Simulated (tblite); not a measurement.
Species: C6H13PSi.
Numbering: `[CH3:1][C@@H:2]1[C@H:3]([SiH3:4])[P:5]1[CH:6]1[CH2:7][CH2:8]1` (hydrogens: H9, H10, H11 on C1; H12 on C2; H13 on C3; H14, H15, H16 on Si4; H17 on C6; H18, H19 on C7; H20, H21 on C8)

Computed with GFN2-xTB (tblite), gas phase: L-BFGS steps from a force-field or distance-geometry start until the largest atomic force falls under 0.01 eV/Å.

Step 35: E = -643.9088 eV
```
atom  x, y, z in Å  |  force x, y, z in eV/Å
C1     -1.7331   -1.6726   -0.7125   -0.023   0.015   0.016
C2     -0.6714   -0.8413   -0.0357    0.001   0.036  -0.007
C3     -0.9399    0.5700    0.4144    0.001   0.007   0.050
Si4    -2.5584    1.5311    0.3353   -0.005  -0.046  -0.033
P5      0.1898    0.4401   -1.0622   -0.020   0.031   0.011
C6      1.8058    0.7155   -0.1996   -0.022  -0.031  -0.030
C7      2.4474   -0.1970    0.8034    0.004   0.017  -0.004
C8      3.0181   -0.0856   -0.5752    0.026  -0.055   0.067
H9     -1.2732   -2.4693   -1.2950    0.008  -0.014  -0.005
H10    -2.3896   -2.1280    0.0270   -0.021  -0.004   0.073
H11    -2.3438   -1.0705   -1.3782    0.026   0.074  -0.044
H12    -0.0557   -1.4301    0.6397    0.007  -0.006  -0.021
H13    -0.3753    0.8294    1.3082    0.032   0.023   0.032
H14    -2.2101    2.9520    0.3390    0.000   0.038   0.005
H15    -3.3273    1.2158    1.5412   -0.043  -0.037   0.017
H16    -3.3378    1.2340   -0.8610   -0.021  -0.049  -0.054
H17     1.9631    1.7825   -0.0533    0.027  -0.034   0.011
H18     1.9584   -1.1185    1.0868    0.033   0.030  -0.045
H19     2.9855    0.2646    1.6200   -0.011  -0.008  -0.006
H20     2.8765   -0.9283   -1.2376    0.018   0.030  -0.008
H21     3.9623    0.4232   -0.7053   -0.017  -0.016  -0.025
```

Step 36: E = -643.9104 eV
```
atom  x, y, z in Å  |  force x, y, z in eV/Å
C1     -1.7317   -1.6700   -0.7108    0.001   0.022   0.027
C2     -0.6699   -0.8377   -0.0351    0.000   0.056   0.008
C3     -0.9394    0.5749    0.4133   -0.008   0.005   0.060
Si4    -2.5633    1.5307    0.3350    0.020  -0.076  -0.044
P5      0.1921    0.4445   -1.0613   -0.057   0.008  -0.013
C6      1.8080    0.7151   -0.2006   -0.017  -0.020  -0.044
C7      2.4448   -0.1981    0.8018    0.046  -0.022   0.000
C8      3.0188   -0.0893   -0.5760    0.023  -0.041   0.061
H9     -1.2684   -2.4692   -1.2863    0.002  -0.026  -0.026
H10    -2.3891   -2.1232    0.0294   -0.027   0.011   0.063
H11    -2.3382   -1.0694   -1.3820    0.020   0.060  -0.035
H12    -0.0552   -1.4271    0.6415   -0.002   0.010  -0.031
H13    -0.3747    0.8360    1.3071    0.018   0.019   0.025
H14    -2.2193    2.9522    0.3426   -0.002   0.044   0.005
H15    -3.3293    1.2055    1.5400   -0.045  -0.033   0.017
H16    -3.3430    1.2329   -0.8622   -0.008  -0.044  -0.039
H17     1.9695    1.7805   -0.0534    0.028  -0.004   0.005
H18     1.9511   -1.1168    1.0821    0.025  -0.006  -0.036
H19     2.9852    0.2559    1.6203   -0.005   0.018   0.004
H20     2.8811   -0.9318   -1.2399   -0.001   0.040   0.006
H21     3.9622    0.4214   -0.7062   -0.012  -0.023  -0.012
```

Step 37: E = -643.9119 eV
```
atom  x, y, z in Å  |  force x, y, z in eV/Å
C1     -1.7320   -1.6666   -0.7087    0.018   0.022   0.027
C2     -0.6690   -0.8343   -0.0343   -0.005   0.052   0.020
C3     -0.9389    0.5780    0.4154   -0.008   0.004   0.056
Si4    -2.5669    1.5284    0.3337    0.028  -0.074  -0.039
P5      0.1926    0.4494   -1.0591   -0.075  -0.008  -0.031
C6      1.8101    0.7147   -0.2022    0.000  -0.009  -0.042
C7      2.4437   -0.1983    0.8005    0.065  -0.050   0.003
C8      3.0204   -0.0928   -0.5757    0.012  -0.011   0.029
H9     -1.2668   -2.4682   -1.2796   -0.009  -0.023  -0.033
H10    -2.3902   -2.1185    0.0329   -0.023   0.036   0.036
H11    -2.3340   -1.0655   -1.3844    0.016   0.034  -0.014
H12    -0.0551   -1.4260    0.6417   -0.003   0.025  -0.035
H13    -0.3742    0.8395    1.3093    0.006   0.018   0.021
H14    -2.2255    2.9515    0.3436   -0.011   0.027   0.005
H15    -3.3329    1.1964    1.5379   -0.039  -0.025   0.006
H16    -3.3464    1.2292   -0.8648    0.008  -0.038  -0.021
H17     1.9765    1.7789   -0.0552    0.025   0.019  -0.002
H18     1.9450   -1.1140    1.0769    0.015  -0.051  -0.018
H19     2.9860    0.2484    1.6210   -0.002   0.044   0.016
H20     2.8870   -0.9342   -1.2418   -0.021   0.032   0.014
H21     3.9616    0.4210   -0.7075    0.005  -0.024   0.002
```

Step 38: E = -643.9132 eV
```
atom  x, y, z in Å  |  force x, y, z in eV/Å
C1     -1.7334   -1.6631   -0.7066    0.019   0.013   0.013
C2     -0.6688   -0.8317   -0.0331   -0.011   0.026   0.023
C3     -0.9387    0.5790    0.4201   -0.001   0.003   0.040
Si4    -2.5688    1.5248    0.3318    0.016  -0.042  -0.018
P5      0.1910    0.4536   -1.0567   -0.061  -0.011  -0.031
C6      1.8117    0.7143   -0.2041    0.015   0.001  -0.024
C7      2.4446   -0.1982    0.7998    0.051  -0.057   0.006
C8      3.0222   -0.0952   -0.5749    0.005   0.018  -0.014
H9     -1.2685   -2.4667   -1.2762   -0.020  -0.008  -0.024
H10    -2.3920   -2.1142    0.0364   -0.015   0.060   0.006
H11    -2.3314   -1.0601   -1.3852    0.013   0.007   0.010
H12    -0.0550   -1.4264    0.6401    0.005   0.032  -0.029
H13    -0.3737    0.8399    1.3139   -0.001   0.021   0.022
H14    -2.2282    2.9500    0.3421   -0.024  -0.005   0.004
H15    -3.3373    1.1901    1.5352   -0.028  -0.016  -0.013
H16    -3.3474    1.2238   -0.8680    0.022  -0.033  -0.007
H17     1.9826    1.7779   -0.0581    0.016   0.023  -0.007
H18     1.9413   -1.1116    1.0724    0.013  -0.080   0.000
H19     2.9875    0.2439    1.6220   -0.005   0.058   0.017
H20     2.8928   -0.9351   -1.2427   -0.038   0.012   0.014
H21     3.9608    0.4219   -0.7087    0.027  -0.021   0.012
```

Problem. Estimate the geometry and energy of step 39. (The exact step hangs on the optimiser's Hessian estimate; all steps are aligned on step 38, rigid shifts and turns removed.)

Solution. E = -643.9143 eV, largest force 0.086 eV/Å
```
atom  x, y, z in Å  |  force x, y, z in eV/Å
C1     -1.7347   -1.6601   -0.7049    0.010   0.003  -0.003
C2     -0.6692   -0.8298   -0.0319   -0.011  -0.003   0.016
C3     -0.9386    0.5789    0.4253    0.009   0.003   0.018
Si4    -2.5694    1.5212    0.3301   -0.003  -0.005   0.007
P5      0.1881    0.4566   -1.0550   -0.024  -0.004  -0.015
C6      1.8128    0.7139   -0.2058    0.021   0.004   0.001
C7      2.4465   -0.1986    0.7996    0.017  -0.040   0.001
C8      3.0236   -0.0963   -0.5743    0.000   0.034  -0.039
H9     -1.2714   -2.4652   -1.2751   -0.026   0.010  -0.007
H10    -2.3939   -2.1103    0.0390   -0.008   0.072  -0.016
H11    -2.3300   -1.0551   -1.3850    0.009  -0.011   0.026
H12    -0.0546   -1.4271    0.6375    0.019   0.030  -0.016
H13    -0.3730    0.8392    1.3187   -0.005   0.023   0.023
H14    -2.2290    2.9483    0.3399   -0.035  -0.036   0.003
H15    -3.3416    1.1864    1.5326   -0.017  -0.009  -0.031
H16    -3.3467    1.2184   -0.8708    0.032  -0.029   0.001
H17     1.9868    1.7775   -0.0606    0.005   0.011  -0.010
H18     1.9399   -1.1111    1.0695    0.023  -0.082   0.011
H19     2.9887    0.2426    1.6232   -0.014   0.053   0.005
H20     2.8966   -0.9356   -1.2426   -0.045  -0.007   0.008
H21     3.9602    0.4231   -0.7098    0.044  -0.016   0.016
```

The energy changes by -0.0010 eV. The first-order estimate −F·Δx gives -0.0014 eV and the mean of the old and new forces, exact on a quadratic surface, -0.0010 eV. The step makes an angle of 68° with the force vector and moves no atom by more than 0.006 Å.

The cost below is that of the whole relaxation. Hardware: Arm Neoverse V1, one thread, no GPU (shared host). Cost: 2.4 s.
